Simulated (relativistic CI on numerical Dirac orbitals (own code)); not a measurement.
# Forbidden lines of Lr LXXXI

Calculated at this level of theory: Dirac-Coulomb-Breit CI, KLI orbitals optimised for each configuration, model QED, unscaled Slater integrals (own radial code, finite nucleus).

Configurations in the expansion (outside the closed core [Ne]): 3s2 3p6 3d5, 3s2 3p5 3d6, 3s2 3p4 3d7, 3s 3p6 3d6, 3p6 3d7, 3s 3p5 3d7, 3s2 3p6 3d4 4s, 3s2 3p6 3d4 4p, 3s2 3p4 3d6 4s, 3s2 3p5 3d5 4s, 3s2 3p6 3d4 4f, 3s2 3p6 3d3 4s2, 3s2 3p6 3d4 5s, 3p6 3d6 4s, 3p6 3d5 4s2. Levels of other configurations are missing.

| λ vac (nm) | Lower | Upper | Type | A (s⁻¹) | E lower (eV) | E upper (eV) |
| --- | --- | --- | --- | --- | --- | --- |
| 3.1769 | 3s2 3p6 3d5 2D_5/2 [1] | 3s2 3p6 3d5 2D_3/2 [10] | M1 | 1.56e+07 | 0.000 | 390.262 |
| 3.4319 | 3s2 3p6 3d5 4G_7/2 [4] | 3s2 3p6 3d5 4F_5/2 [22] | M1 | 1.21e+08 | 333.463 | 694.731 |
| 3.4442 | 3s2 3p6 3d5 6S_5/2 [2] | 3s2 3p6 3d5 4P_3/2 [17] | M1 | 1.67e+08 | 318.075 | 678.052 |
| 3.4528 | 3s2 3p6 3d5 2G_9/2 [6] | 3s2 3p6 3d5 2G_7/2 [23] | M1 | 8.85e+07 | 344.094 | 703.182 |
| 3.4657 | 3s2 3p6 3d5 2D_5/2 [1] | 3s2 3p6 3d5 2F_7/2 [8] | M1 | 1.26e+07 | 0.000 | 357.744 |
| 3.4788 | 3s2 3p6 3d5 4D_3/2 [5] | 3s2 3p6 3d5 4F_5/2 [22] | M1 | 7.39e+07 | 338.334 | 694.731 |
| 3.4969 | 3s2 3p6 3d5 4D_3/2 [5] | 3s2 3p6 3d5 2D_3/2 [21] | M1 | 3.23e+07 | 338.334 | 692.892 |
| 3.5190 | 3s2 3p6 3d5 2H_11/2 [3] | 3s2 3p6 3d5 2H_9/2 [19] | M1 | 8.54e+07 | 332.858 | 685.189 |
| 3.5250 | 3s2 3p6 3d5 4G_7/2 [4] | 3s2 3p6 3d5 2H_9/2 [19] | M1 | 5.54e+07 | 333.463 | 685.189 |
| 3.5275 | 3s2 3p6 3d5 2D_5/2 [7] | 3s2 3p6 3d5 2G_7/2 [23] | M1 | 3.90e+07 | 351.699 | 703.182 |
| 3.5892 | 3s2 3p6 3d5 6S_5/2 [2] | 3s2 3p6 3d5 4D_7/2 [13] | M1 | 1.20e+08 | 318.075 | 663.516 |
| 3.5892 | 3s2 3p6 3d5 2F_7/2 [8] | 3s2 3p6 3d5 2G_7/2 [23] | M1 | 9.64e+07 | 357.744 | 703.182 |
| 3.5945 | 3s2 3p6 3d5 4G_7/2 [4] | 3s2 3p6 3d5 2F_5/2 [18] | M1 | 1.52e+08 | 333.463 | 678.392 |
| 3.5970 | 3s2 3p6 3d5 2G_9/2 [6] | 3s2 3p6 3d5 2G_7/2 [20] | M1 | 8.61e+07 | 344.094 | 688.783 |
| 3.6181 | 3s2 3p6 3d5 2S_1/2 [9] | 3s2 3p6 3d5 4P_1/2 [24] | M1 | 1.83e+08 | 362.080 | 704.759 |
| 3.6339 | 3s2 3p6 3d5 2D_5/2 [7] | 3s2 3p6 3d5 2D_3/2 [21] | M1 | 1.29e+08 | 351.699 | 692.892 |
| 3.6349 | 3s2 3p6 3d5 2G_9/2 [6] | 3s2 3p6 3d5 2H_9/2 [19] | M1 | 2.52e+08 | 344.094 | 685.189 |
| 3.6460 | 3s2 3p6 3d5 4D_3/2 [5] | 3s2 3p6 3d5 2F_5/2 [18] | M1 | 6.06e+07 | 338.334 | 678.392 |
| 3.6496 | 3s2 3p6 3d5 4D_3/2 [5] | 3s2 3p6 3d5 4P_3/2 [17] | M1 | 3.64e+08 | 338.334 | 678.052 |
| 3.6588 | 3s2 3p6 3d5 4D_3/2 [5] | 3s2 3p6 3d5 4D_1/2 [16] | M1 | 4.09e+08 | 338.334 | 677.199 |
| 3.6645 | 3s2 3p6 3d5 2D_5/2 [1] | 3s2 3p6 3d5 4D_3/2 [5] | M1 | 3.93e+08 | 0.000 | 338.334 |
| 3.6792 | 3s2 3p6 3d5 2F_7/2 [8] | 3s2 3p6 3d5 4F_5/2 [22] | M1 | 1.75e+08 | 357.744 | 694.731 |
| 3.7115 | 3s2 3p6 3d5 2H_11/2 [3] | 3s2 3p6 3d5 2I_13/2 [15] | M1 | 5.97e+07 | 332.858 | 666.916 |
| 3.7181 | 3s2 3p6 3d5 2D_5/2 [1] | 3s2 3p6 3d5 4G_7/2 [4] | M1 | 1.88e+08 | 0.000 | 333.463 |
| 3.7280 | 3s2 3p6 3d5 2H_11/2 [3] | 3s2 3p6 3d5 4G_9/2 [14] | M1 | 1.09e+08 | 332.858 | 665.437 |
| 3.7328 | 3s2 3p6 3d5 6S_5/2 [2] | 3s2 3p6 3d5 6S_5/2 [11] | M1 | 7.32e+08 | 318.075 | 650.221 |
| 3.7348 | 3s2 3p6 3d5 4G_7/2 [4] | 3s2 3p6 3d5 4G_9/2 [14] | M1 | 1.74e+08 | 333.463 | 665.437 |
| 3.7453 | 3s2 3p6 3d5 2F_7/2 [8] | 3s2 3p6 3d5 2G_7/2 [20] | M1 | 4.82e+07 | 357.744 | 688.783 |
| 3.7565 | 3s2 3p6 3d5 4G_7/2 [4] | 3s2 3p6 3d5 4D_7/2 [13] | M1 | 1.71e+08 | 333.463 | 663.516 |
| 3.7736 | 3s2 3p6 3d5 2H_11/2 [3] | 3s2 3p6 3d5 4G_11/2 [12] | M1 | 2.76e+08 | 332.858 | 661.418 |
| 3.7864 | 3s2 3p6 3d5 2F_7/2 [8] | 3s2 3p6 3d5 2H_9/2 [19] | M1 | 4.36e+07 | 357.744 | 685.189 |
| 3.7951 | 3s2 3p6 3d5 2D_5/2 [7] | 3s2 3p6 3d5 2F_5/2 [18] | M1 | 1.51e+08 | 351.699 | 678.392 |
| 3.7991 | 3s2 3p6 3d5 2D_5/2 [7] | 3s2 3p6 3d5 4P_3/2 [17] | M1 | 1.28e+08 | 351.699 | 678.052 |
| 3.8667 | 3s2 3p6 3d5 2F_7/2 [8] | 3s2 3p6 3d5 2F_5/2 [18] | M1 | 3.58e+07 | 357.744 | 678.392 |
| 3.8815 | 3s2 3p6 3d5 2G_9/2 [6] | 3s2 3p6 3d5 4D_7/2 [13] | M1 | 1.06e+08 | 344.094 | 663.516 |
| 3.8980 | 3s2 3p6 3d5 2D_5/2 [1] | 3s2 3p6 3d5 6S_5/2 [2] | M1 | 4.61e+08 | 0.000 | 318.075 |
| 3.9072 | 3s2 3p6 3d5 2G_9/2 [6] | 3s2 3p6 3d5 4G_11/2 [12] | M1 | 4.58e+07 | 344.094 | 661.418 |
| 3.9142 | 3s2 3p6 3d5 4G_7/2 [4] | 3s2 3p6 3d5 6S_5/2 [11] | M1 | 5.41e+07 | 333.463 | 650.221 |
| 3.9239 | 3s2 3p6 3d5 2S_1/2 [9] | 3s2 3p6 3d5 4P_3/2 [17] | M1 | 4.41e+07 | 362.080 | 678.052 |
| 3.9345 | 3s2 3p6 3d5 2S_1/2 [9] | 3s2 3p6 3d5 4D_1/2 [16] | M1 | 1.40e+08 | 362.080 | 677.199 |
| 3.9753 | 3s2 3p6 3d5 4D_3/2 [5] | 3s2 3p6 3d5 6S_5/2 [11] | M1 | 2.49e+07 | 338.334 | 650.221 |
| 3.9762 | 3s2 3p6 3d5 2D_5/2 [7] | 3s2 3p6 3d5 4D_7/2 [13] | M1 | 7.56e+07 | 351.699 | 663.516 |
| 4.0295 | 3s2 3p6 3d5 2F_7/2 [8] | 3s2 3p6 3d5 4G_9/2 [14] | M1 | 3.42e+07 | 357.744 | 665.437 |
| 4.0721 | 3s2 3p6 3d5 2D_3/2 [10] | 3s2 3p6 3d5 4F_5/2 [22] | M1 | 1.20e+08 | 390.262 | 694.731 |
| 4.3031 | 3s2 3p6 3d5 2D_3/2 [10] | 3s2 3p6 3d5 2F_5/2 [18] | M1 | 2.35e+07 | 390.262 | 678.392 |

Terms are leading LS components. Brackets give the number of a level in order of energy, since labels repeat. The list gives strong lines, with weight on those to low levels, among the lowest 200 of 2819 levels, so that lines to higher ones, which can be the strongest, are missing. Levels whose partners in the same complex of configurations lie outside the list can be far off, and so can their lines. Rates are taken at the computed energies, electric ones in the length gauge.

At this charge energies of transitions that change n are usually good to better than 1 %, and those within a shell (Δn = 0) to a few per cent.

**Question.** From the table, what is the radiative lifetime of 3s2 3p6 3d5 2F_5/2?

**Answer.** The listed rates from this level add up to about 4.23e+08 s⁻¹, 99 % of its decay; with all channels τ = 2.35e-09 s.

LS names give the leading component of a level, which can be under half, so a name can repeat, a term be missing and a line seem to break the LS rules.

Cost: the run behind this needed 1.6 s (wall time) on one thread (processor not recorded).
